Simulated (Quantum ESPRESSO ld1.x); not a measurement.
The numbers below are computed, except where a source is named.
Question: The aim is neutral lawrencium in [Rn] 5f14 7s2 7p1. What will ld1.x (Quantum ESPRESSO 7.5) do with this input?

```
 &input
    zed=103.0,
    iswitch=1,
    rel=0,
    dft='PBE',
    config='[Rn] 5f14 7s2 7p1',
    verbosity='high',
    rmax=5000.0,
    prefix='ld1',
    max_out_wfc=37,
    file_charge='ld1.rho',
 /
```

Answer: Harmless. The energy moves by less than 1e-5 hartree against the default mesh (-33562.927 hartree).

Output (excerpt):

```
     Program LD1 v.7.5 starts

     --------------------------- All-electron run ----------------------------

     atomic number is103.00
     dft =PBE   lsd =0 sic =0 latt =0  beta=0.20 tr2=1.0E-14
     Exchange-correlation= PBE
                           (   1   4   3   4   0   0   0)
     mesh =2519 r(mesh) =4960.54559 a.u. xmin = -7.00 dx = 0.00800
     1 Ry =  13.60569312 eV

     n l     nl                  e(Ry)          e(Ha)          e(eV)
     1 0     1S 1( 2.00)   -9335.216297944   -4667.608148972-127012.0881866
     2 0     2S 1( 2.00)   -1656.296188849    -828.148094425 -22535.0576663
     2 1     2P 1( 6.00)   -1608.639269341    -804.319634671 -21886.6522443
     3 0     3S 1( 2.00)    -432.730518879    -216.365259440  -5887.5986448
     3 1     3P 1( 6.00)    -408.814744986    -204.407372493  -5562.2079644
     4 0     4S 1( 2.00)    -115.387394943     -57.693697472  -1569.9254859
     4 1     4P 1( 6.00)    -103.894822796     -51.947411398  -1413.5610760
     3 2     3D 1(10.00)    -364.119487861    -182.059743931  -4954.0980119
     5 0     5S 1( 2.00)     -25.486199745     -12.743099872   -346.7574126
     5 1     5P 1( 6.00)     -20.714293490     -10.357146745   -281.8323205
     4 2     4D 1(10.00)     -82.344821571     -41.172410786  -1120.3583726
     6 0     6S 1( 2.00)      -3.538111504      -1.769055752    -48.1384594
     5 2     5D 1(10.00)     -12.187170484      -6.093585242   -165.8149016
     4 3     4F 1(14.00)     -52.124734597     -26.062367299   -709.1931430
     6 1     6P 1( 6.00)      -2.217550076      -1.108775038    -30.1713058
     5 3     5F 1(14.00)      -1.926071424      -0.963035712    -26.2055367
     7 0     7S 1( 2.00)      -0.369419606      -0.184709803     -5.0262098
     7 1     7P 1( 1.00)      -0.169210384      -0.084605192     -2.3022246

     final scf error:  7.5E-15 reached in  37 iterations

     Etot =  -67125.854459 Ry,  -33562.927229 Ha, -913293.776381 eV

     Ekin =   67113.776550 Ry,   33556.888275 Ha,  913129.448063 eV
     Encl = -159297.416401 Ry,  -79648.708200 Ha,-2167351.762831 eV
     Eh   =   26107.524740 Ry,   13053.762370 Ha,  355210.969814 eV
     Exc  =   -1049.739348 Ry,    -524.869674 Ha,  -14282.431427 eV
```

Run on one thread of a shared host, so times are rough (Intel(R) Xeon(R) Processor @ 2.60GHz): 0.58 s of CPU time, 0.92 s wall, 37 iterations on 2519 mesh points.
